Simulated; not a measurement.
One change: `B[CH](Cl)[GeH3]` becomes `FC[CH](Cl)[GeH3]`.

PBE0-D4/def2-TZVP geometries, multiplicity 1. Each molecule was computed in one conformer, which needn't be the lowest.

Scalar relativity is left out up to krypton.

```csv
property,`B[CH](Cl)[GeH3]`
LUMO energy (PBE0/def2-TZVPP) / eV,-1.59
HOMO energy (ωB97M-V/def2-TZVPP) / eV,-10.05
HOMO–LUMO gap (ωB97M-V/def2-TZVPP) / eV,10.35
LUMO energy (ωB97M-V/def2-TZVPP) / eV,0.31
size of the dipole moment (ωB97M-V/def2-TZVPP) / D,1.71
HOMO–LUMO gap (PBE/def2-TZVPP) / eV,4.07
```

Q: What does the change do to each property? (Estimate.)

A: Computed: 
| property | `FC[CH](Cl)[GeH3]` | shift |
| --- | --- | --- |
| LUMO energy (PBE0/def2-TZVPP) / eV | 0.17 | 1.76 |
| HOMO energy (ωB97M-V/def2-TZVPP) / eV | -10.35 | -0.30 |
| HOMO–LUMO gap (ωB97M-V/def2-TZVPP) / eV | 12.31 | 1.96 |
| LUMO energy (ωB97M-V/def2-TZVPP) / eV | 1.96 | 1.65 |
| size of the dipole moment (ωB97M-V/def2-TZVPP) / D | 2.55 | 0.84 |
| HOMO–LUMO gap (PBE/def2-TZVPP) / eV | 6.01 | 1.94 |

With PBE0 the HOMO falls by 0.27 eV and the LUMO rises by 1.76 eV, so the gap widens by about 2.03 eV. PBE moves the HOMO by -0.20 eV and ωB97M-V by -0.30 eV. Dipoles are sizes alone; their direction can turn.

Positive LUMOs are unbound, so they and the gaps depend on the basis.

Wall times of runs on species here (10 to 11 atoms): PBE0-D4/def2-TZVPP single point (2 runs), 2.7 to 6.5 s each on 2 to 4 threads; PBE0-D4/def2-TZVP relaxation (2 runs), 23 to 51 s each on 2 to 4 threads, plus one NVIDIA H100 GPU for one of the runs. They ran on AMD EPYC 7R13 or Arm Neoverse V2. The hosts and some GPUs were shared with other jobs. The program was a development build.
